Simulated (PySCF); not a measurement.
What settings do to a single point of [Bi(BH4)2]+

The sound run of [Bi(BH4)2]+ (singlet) uses PySCF 2.14.0, RKS PBE, Bi def2-SVP with ECP60, B def2-SVP, H def2-SVP; non-relativistic Hamiltonian with scalar-relativistic core potentials where named; density fitting; no spin-orbit coupling, grid (50, 194), threshold 1e-8 Eh and 55 cycles, at the relaxed geometry:

```xyz
11

Bi    0.0000    0.0000   -0.4781
B     2.0398   -0.0703    0.8116
H     2.4059   -0.0729    1.9741
H     1.2103   -1.0820    0.8718
H     2.7886   -0.1491   -0.1437
H     1.3472    1.0371    0.7980
B    -2.0398    0.0703    0.8116
H    -2.4059    0.0729    1.9741
H    -1.2103    1.0820    0.8718
H    -2.7886    0.1491   -0.1437
H    -1.3472   -1.0371    0.7980
```

There Bi1 has a Mulliken charge of 0.84 e and the dipole about the centre of mass is 0.09 D. Each run below changes one thing and starts from free metal ions and neutral atoms unless it says otherwise; with 55 cycles, smearing, a level shift and second-order steps follow where DIIS fails, and their cycles count. Energy shifts count from the sound run.

| change | outcome | cycles | energy shift (eV) | largest force component (eV/Å) | charge on Bi1 (e) | dipole about the centre of mass (D) |
| --- | --- | --- | --- | --- | --- | --- |
| H9 put 0.5 Å from Bi1, limit 77 cycles | converged | 10 | 163.02 | 575.55 | 0.57 | 1.30 |
| grid (40, 110) | converged | 8 | -0.0270 | 0.03 | 0.84 | 0.09 |
| threshold 1e-05 | converged | 6 | 0.0000 | 0.01 | 0.84 | 0.08 |

(1) How does the run with this change end: start from the bare core Hamiltonian, limit 75 cycles?

Unsound on purpose, so not properties of the compound: H9 put 0.5 Å from Bi1, limit 77 cycles.

Forces carry noise of the integration grid, about 0.01 to 0.03 eV/Å.

Answers

(1) outcome converged, cycles 13, energy shift (eV) 0.0000, largest force component (eV/Å) 0.01, charge on Bi1 (e) 0.84, dipole about the centre of mass (D) 0.09.

Cost: 6 timed runs behind this (inputs of 11 atoms) took 2.2 to 57 s of wall time each (median 3.4 s), on 2 threads of Arm Neoverse V2. The hosts were shared, so the times are rough.
